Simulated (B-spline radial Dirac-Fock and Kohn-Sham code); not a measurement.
What relativity does to the binding energies of Po⁺

System: the Po⁺ ion, configuration [Xe] 4f14 5d10 6s2 6p3.

Both columns are ΔSCF binding energies of the configuration average from a radial finite-basis atomic code: non-relativistic Hartree-Fock with a point nucleus, and Dirac-Fock with a finite nucleus and the Coulomb interaction alone, averaged over the two j levels with weights 2j+1.

```
shell  Hartree-Fock (eV)  Dirac-Fock (eV)  shift (eV)  shift (%)
   1s            83624.6          93648.1   +10023.47     +11.99
   2s            14305.2          17021.7    +2716.53     +18.99
   2p            13765.9          14687.7     +921.79      +6.70
   3s             3507.5           4193.0     +685.46     +19.54
   3p             3249.8           3509.1     +259.27      +7.98
   3d             2773.8           2747.8      -26.04      -0.94
   4s              839.4           1015.5     +176.06     +20.97
   4p              724.0            785.7      +61.73      +8.53
   4d              511.8            501.3      -10.45      -2.04
   4f              220.8            196.5      -24.34     -11.02
   5s              166.6            200.9      +34.35     +20.62
   5d              53.12            48.25       -4.86      -9.15
   6s              24.72            29.06       +4.34     +17.56
   6p              16.17            16.46       +0.29      +1.79
```

Relativity binds 1s, 2s, 2p, 3s, 3p, 4s, 4p, 5s, 6s, 6p more strongly, among those listed most of all 4s in relative terms, and 3d, 4d, 4f, 5d more weakly, because the contracted s and p shells screen the nucleus better.

Values without a named source are computed, but for edge energies of neutral atoms, which are taken from tables.
